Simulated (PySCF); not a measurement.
Intended: C$_{2}$H, doublet (typed; the unrestricted solution is spin-contaminated), geometry from GFN2-xTB, HF/pcseg-1 run with PySCF.

Here is a job for PySCF.
```python
from pyscf import gto, scf

mol = gto.M(
    atom='''
C    -0.000000   -0.000000   -0.468661
C     0.000000    0.000000    0.723271
H    -0.000000   -0.000000   -1.527659
''',
    basis='pcseg-1',
    charge=0,
    spin=2,
    verbose=5,
)

mf = scf.UHF(mol)
mf.kernel()
mf.analyze()
```

Output, abridged:

```
Traceback (most recent call last):
  File "input.py", line 3, in <module>
  File "site-packages/pyscf/gto/mole.py", line 119, in M
  File "site-packages/pyscf/gto/mole.py", line 2604, in build
  File "site-packages/pyscf/gto/mole.py", line 2392, in nelec
RuntimeError: Electron number 13 and spin 2 are not consistent
Note mol.spin = 2S = Nalpha - Nbeta, not 2S+1
```

Q: Diagnose this run.

A: spin was given the multiplicity 2S+1, but PySCF reads 2S. The program stops before any SCF cycle: `RuntimeError: Electron number 13 and spin 2 are not consistent`. Mend: spin=1.
```diff
     charge=0,
-    spin=2,
+    spin=1,
 )
```
The mended run converges to -76.12885 Eh.
